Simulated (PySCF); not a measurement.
Computed properties of C2H8ClNSi, SMILES Cl[Si](C)(N)C

Si(Cl)(Me)2(NH2) (C2H8ClNSi), SMILES C[Si](C)(N)Cl. Geometry optimised at B3LYP-D3(BJ)/def2-SVP. Other conformers were not sampled. All values are computed for the isolated molecule unless a solvent is named; none is compared with measurement here.

**Structure.** The optimised structure has Cs symmetry. All 33 harmonic modes at B3LYP-D3(BJ)/def2-SVP (PySCF) are real, so it is a minimum. With heavy atoms numbered as in [CH3:1][Si:2]([CH3:3])([NH2:4])[Cl:5], the shortest bond between them is Si2–N4 at 1.727 Å and the longest Si2–Cl5 at 2.118 Å.

**Vibrations.** The strongest infrared lines (harmonic, unscaled, degenerate partners summed) lie at 493 cm⁻¹ (250 km/mol, H 49 %, N 18 %, Si 13 %, Cl 12 %), 908 cm⁻¹ (154 km/mol, Si 40 %, H 28 %, N 23 %, C 9 %), 847 cm⁻¹ (124 km/mol, H 64 %, C 22 %, Si 13 %). The softest mode is at 147 cm⁻¹ and the zero-point energy is 63.7 kcal/mol.

**Electronic structure.** r2SCAN/def2-TZVP (PySCF) places the frontier levels at -6.55 and 0.65 eV, a gap of 7.20 eV, and gives a dipole moment of 1.91 D and a mean polarisability of 68.7 bohr³. PBE/def2-TZVP (PySCF) at the same geometry gives -6.22 and -0.08 eV, so its gap is 1.06 eV narrower. An orbital gap is neither the optical nor the fundamental gap.

**Excitations.** TDA-ωB97X/def2-SVPD (PySCF) has S1 at 7.28 eV (170 nm, f = 0.061, bright); the most intense of the 10 singlets computed lies at 8.66 eV (f = 0.13). T1 (TDA) is at 7.00 eV, 0.28 eV under S1. TDA-PBE/def2-SVPD (PySCF) puts S1 at 5.98 eV. No vertical singlet excitation falls in the visible range (under 3.1 eV).

**NMR.** GIAO shifts at KT2/pcSseg-1 (PySCF) (non-relativistic, atoms alike by connectivity averaged): ¹³C at 5.0 ppm against TMS; ¹H from 0.6 to 1.2 ppm against TMS; ²⁹Si at 24.0 ppm against TMS. Without spin–orbit terms, shifts of atoms bonded to Cl or Br come out too high.

**Solvation.** SMD-M06-2X/6-31G* (PySCF) gives -2.5 kcal/mol in water, -5.5 kcal/mol in 1-octanol, -6.4 kcal/mol in 2-propanol (1 M in both phases, gas-phase geometry); of these solvents 2-propanol holds the molecule best.
